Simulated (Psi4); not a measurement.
The Psi4 input:
```
memory 2 GB

molecule {
0 1
I     0.02171489   -0.02468925   -1.31323171
I     0.00299629   -0.01935711    1.31248048
}

set {
  basis sto-3g
  scf_type pk
}

optimize('pbe0')
print_variables()
```

Q: What is the computed dipole moment (PBE0/STO-3G in Psi4)?

A: 0.00 D

Q: Give the total energy at the end of the optimisation at the level PBE0/STO-3G.

A: -13705.1362 Eh

Q: Give the nuclear repulsion energy at the geometry optimised with PBE0/STO-3G.

A: 543.9333 Eh

Q: Predict the number of basis functions from PBE0/STO-3G.

A: 54
